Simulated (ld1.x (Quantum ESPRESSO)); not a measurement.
**Building the RRKJ potential for O (LDA (PZ), scalar-relativistic).**

```
Element                 : oxygen (O)
Generator               : ld1.x (Quantum ESPRESSO) 7.5
Type                    : norm-conserving RRKJ (Kleinman–Bylander form)
Functional              : LDA (PZ)
Relativity              : scalar-relativistic
Frozen core             : [He]
Valence charge          : 6
Reference configuration : 2s2 2p4
Partial waves           : 2s (bound): rc 0.75 bohr; 2p (bound): rc 1.50 bohr; 3d channel at 0.4 Ry: rc 1.60 bohr
Local potential         : the d channel
Core correction         : Bessel-smoothed model core inside 0.65 bohr
rho0                    : 0.02
```

Results:

* Cutoffs needed: 120 Ry and 180 Ry (the cutoffs (Ry, on a coarse ladder) from which the occupation-weighted sum of valence levels, in a spherical-Bessel basis at the reference potential, stays within 10 and 1 mRy of its value at 400 Ry)
* Ghost test: no extra level below or beside the all-electron valence levels (s, p, d, f tested) (spherical-Bessel basis up to 400 Ry, 20 bohr box)
* Largest excitation error: +962 meV (all-electron minus pseudo) for 2s2 2p1, out of 7 test configurations

Generation and tests took about 0.75 s on one core of a shared server CPU.
